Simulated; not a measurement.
Input (RI-MP2/def2-QZVPPD):
A basis named .json is the Basis Set Exchange file of that set.

Input:
```yaml
crystal:
  periodic: [false, false, false]
  atoms:
    - {symbol: Li, position_ang: [1.28259061, 0.02236053, -0.00513137]}
    - {symbol: Cl, position_ang: [-0.03105679, 1.77987029, -0.00668596]}
    - {symbol: Li, position_ang: [-1.28259061, -0.02236053, 0.00513137]}
    - {symbol: Cl, position_ang: [0.03105679, -1.77987029, 0.00668596]}
basis:
  gaussian:
    orbitals: def2-QZVPPD.json
    fitting: {mean_field: def2-universal-jkfit, correlation: def2-QZVPPD-RIFIT.json}
total_charge: 1
magnetization: {spin_polarized: true, initial_magnetization: 1}
correlation: {method: mp2, electrons: outside_noble_gas}
```

Output:

```
Functional definition: HF
integrals: 0.20 GiB planned
358 factors; integrals over basis functions are off by at most 2.9e0 eV
568 factors; integrals over basis functions are off by at most 1.6e0 eV
mean field: 0.66 GiB planned
mean field evaluation 1: about -25408.8501 eV, gradient 1.7e1 eV
mean field evaluation 2: about -25410.1093 eV, gradient 6.5e0 eV
mean field evaluation 4: about -25410.2457 eV, gradient 5.4e-1 eV
mean field evaluation 8: about -25410.2518 eV, gradient 1.9e-2 eV
mean field evaluation 16: about -25410.2518 eV, gradient 8.6e-6 eV
mean field evaluation 32: about -25409.6765 eV, gradient 1.9e0 eV
mean field evaluation 64: about -25410.7554 eV, gradient 6.6e-1 eV
mean field evaluation 96: about -25410.7157 eV, gradient 1.3e0 eV
mean field evaluation 128: about -25410.7475 eV, gradient 8.6e-1 eV
mean field evaluation 160: about -25410.1697 eV, gradient 1.4e-2 eV
mean field -25410.76363179 eV, -933.8283394340 hartree, gradient 4.1e-6 eV, S^2 0.760702; 25 other end points of the search recorded, 0 dependent functions left out
12 core orbitals not correlated
reference -25410.76363179 eV, -933.8283394340 hartree; 8, 7 occupied and 208, 209 virtual orbitals, 568 factors
second order -10.98116048 eV of doubles, -0.00000000 eV of singles
Total energy: -25421.74479227 eV, -934.2318896383 hartree
```

This state (charge 1, doublet) is run at the relaxed geometry of the species with charge 0 and multiplicity 1.
